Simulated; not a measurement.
Reactions of CH10BNSi2, SMILES `BN(C)[SiH2][SiH3]`.

Program: an electronic-structure code. Geometries: PBE0-D4/def2-TZVP. ΔE: electronic, gas phase. CBS: MP2 limit from def2 TZ/QZ plus the TZ coupled-cluster correction, frozen cores. This one scheme is used for every species. Functionals use def2-TZVPP. B3LYP here is the variant with VWN-RPA as its local correlation; programs differ in this. One conformer a species, not always the lowest.

| reaction | PBE-D4 (kcal/mol) | B3LYP-D4 (kcal/mol) | CCSD(T)/CBS(def2) (kcal/mol) |
| --- | --- | --- | --- |
| `BN(C)[SiH2][SiH3]` + HCl → `[SiH3][SiH2]Cl` + `BNC` | -14.7 | -14.1 | -13.3 |
| `BN(C)[SiH2][SiH3]` + `O[SiH]` → `[SiH]O[SiH3]` + `BN(C)[SiH3]` | -15.8 | -22.6 | -22.1 |
| `BN(C)[SiH2][SiH3]` + `N[SiH](S)Cl` → `N[SiH]([SiH3])S` + `BN(C)[SiH2]Cl` | 2.3 | 1.7 | 1.8 |
| `BN(C)[SiH2][SiH3]` + `CC(N)=O` → `BNC(C)=O` + `CN[SiH2][SiH3]` | 9.3 | 8.4 | 8.4 |
| `BN(C)[SiH2][SiH3]` + `C[SiH2][SiH](O)F` → `O[SiH](F)[SiH2][SiH3]` + `BN(C)[SiH2]C` | -3.3 | -3.0 | -3.2 |
| `BN(C)[SiH2][SiH3]` + `OBOCF` → `OB([SiH3])OCF` + `BN(C)[SiH3]` | 8.6 | 7.7 | 7.7 |
| `BN(C)[SiH2][SiH3]` + `CC(O)F` → `BOC(C)F` + `CN[SiH2][SiH3]` | 4.5 | 3.1 | 4.2 |

Largest T1 diagnostic: 0.016, for `O[SiH]`.

Wall times of runs on species here (2 to 15 atoms): PBE-D4/def2-TZVPP single point (20 runs), 0.25 to 11 s each; PBE0-D4/def2-TZVP vibrational analysis (17 runs), 1.5 s to 4.6 min each. They ran on 2 to 4 threads of various Arm Neoverse and Intel Xeon processors (where recorded). Some hosts were shared, and the program was a development build.
